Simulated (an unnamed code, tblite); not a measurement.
Cost and result up the ladder for [closo-2-CB4 (H on C)]- (CH5B4⁻) (10 atoms). Total charge -1; singlet. Geometry: B3LYP-D4/def2-SVPD.

```xyz
10

C     0.831    0.107    0.238
B    -0.825    0.265    0.644
B    -0.006   -1.181    0.493
B    -0.027    1.177   -0.502
B    -0.279   -0.407   -0.960
H     1.876    0.244    0.536
H    -1.582    0.622    1.508
H     0.208   -2.243    1.011
H     0.170    2.292   -0.902
H    -0.366   -0.875   -2.065
```

The unnamed code on 4 threads of Intel Xeon Platinum 8488C on a shared host; xTB runs through tblite. Times are rough, summed over both states, and most runs start from the orbitals of an earlier one. PBE0-D4/def2-TZVPD serves as the yardstick here, not as an exact answer. The other state is a triplet.

The xTB rows come from tblite.

xTB has no spin-polarisation term.

```json
{"level": "r2SCAN-D4/def2-TZVPD (with forces)", "functions": "230", "vertical triplet (eV)": "3.43", "difference from PBE0-D4/def2-TZVPD (eV)": "-0.12", "remarks": "HOMO above zero (triplet)"}
{"level": "PBE0-D4/def2-TZVPD", "functions": "230", "vertical triplet (eV)": "3.55", "difference from PBE0-D4/def2-TZVPD (eV)": "0.00", "remarks": "HOMO above zero (triplet)"}
{"level": "GFN1-xTB", "functions": "30", "vertical triplet (eV)": "4.12", "difference from PBE0-D4/def2-TZVPD (eV)": "0.57", "remarks": "–"}
{"level": "GFN2-xTB", "functions": "25", "vertical triplet (eV)": "4.02", "difference from PBE0-D4/def2-TZVPD (eV)": "0.46", "remarks": "–"}
```

Problem. Estimate how long each takes.

Solution. PBE0-D4/def2-TZVPD 12 s; r2SCAN-D4/def2-TZVPD (with forces) 15 s. On shared hardware such times vary by a factor of up to 3.
